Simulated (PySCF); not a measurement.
Computed magnetic data of one metal complex (SC-NEVPT2 in the d shell, PySCF, with spin-orbit coupling):

```csv
T / K,χT / cm³ K mol⁻¹,μeff / μB
2,0.356,1.69
5,0.356,1.69
10,0.356,1.69
20,0.356,1.69
30,0.356,1.69
50,0.357,1.69
75,0.357,1.69
100,0.358,1.69
150,0.359,1.69
200,0.360,1.70
250,0.361,1.70
300,0.362,1.70
```

Powder magnetisation at 2 K: 0.16 μB at 0.5 T, 0.31 μB at 1 T, 0.56 μB at 2 T, 0.73 μB at 3 T, 0.90 μB at 5 T, 0.95 μB at 7 T.

Question: Which of these complexes, all computed at model or optimised geometries, gave the data?
A. Nb(NH2)4 (d1, tetrahedral)
B. [TiBr5]2- (d1, square pyramidal)
C. Ti(CN)3 (d1, trigonal planar)
D. [V(CN)6]2- (d1, octahedral)

Answer: A. Nb(NH2)4 (d1, tetrahedral) has NEVPT2: 2S+1 = 2, 1.70 μB at 300 K, 1.69 μB at 10 K, 0.95 μB at 7 T. The others: [V(CN)6]2- (d1, octahedral) has NEVPT2: 2S+1 = 2, 1.80 μB at 300 K, 0.39 μB at 10 K, 0.03 μB at 7 T; [TiBr5]2- (d1, square pyramidal) has NEVPT2: 2S+1 = 2, 1.84 μB at 300 K, 0.41 μB at 10 K, 0.03 μB at 7 T; Ti(CN)3 (d1, trigonal planar) has NEVPT2: 2S+1 = 2, 2.07 μB at 300 K, 0.92 μB at 10 K, 0.37 μB at 7 T.

The d shell alone is too small an active space for Nb(NH2)4 (an active orbital has only 0.59 squared overlap with the free ion's shell): its levels, fitted parameters, g values and moments show what this model gives and aren't sound predictions.

The d shell alone is too small an active space for [V(CN)6]2- (an active orbital has only 0.61 squared overlap with the free ion's shell): its levels, fitted parameters, g values and moments show what this model gives and aren't sound predictions.

The d shell alone is too small an active space for Ti(CN)3 (an active orbital has only 0.70 squared overlap with the free ion's shell): its levels, fitted parameters, g values and moments show what this model gives and aren't sound predictions.

Run times: 4 timed runs behind this (inputs of 6 to 13 atoms) needed 9.1 to 57 s of wall time each, on one thread of various Arm Neoverse and Intel Xeon processors. The hosts were shared with other jobs.
